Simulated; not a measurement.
The numbers below are computed, except where a source is named.
Species: No IV. Configuration: [Rn] 5f13. Code: a radial shooting solver on a logarithmic mesh with Libxc functionals. Model: scalar-relativistic Kohn-Sham, PBEsol, spin-polarised, spherical densities, point nucleus; open shells are filled with parallel spins first (spin-orbit coupling, left out, can overturn this in heavy ions).

Unscreened Slater integrals over Kohn-Sham orbitals (hartree). They are taken over the spin-up orbitals.

integral,value
"F0(5f,5f)",0.90634
"F2(5f,5f)",0.44934
"F4(5f,5f)",0.29370
"F6(5f,5f)",0.21584
"F0(5f,6p)",0.68776
"F2(5f,6p)",0.29273
"G2(5f,6p)",0.17953
"G4(5f,6p)",0.13406
"F0(5f,6s)",0.80906
"G3(5f,6s)",0.24308
"F0(6p,6p)",0.59917
"F2(6p,6p)",0.32821
"F0(6p,6s)",0.66024
"G1(6p,6s)",0.39769
"F0(6s,6s)",0.75573

Derived for the open shells (J is the average intra-shell exchange parameter used in DFT+U). 5f: F4/F2 = 0.654, F6/F2 = 0.480, J = (286 F2 + 195 F4 + 250 F6)/6435 = 0.03726 hartree.

The run behind this took 0.52 s (wall time) on one thread of Arm Neoverse N1. The host was shared with other jobs, which can slow a run.
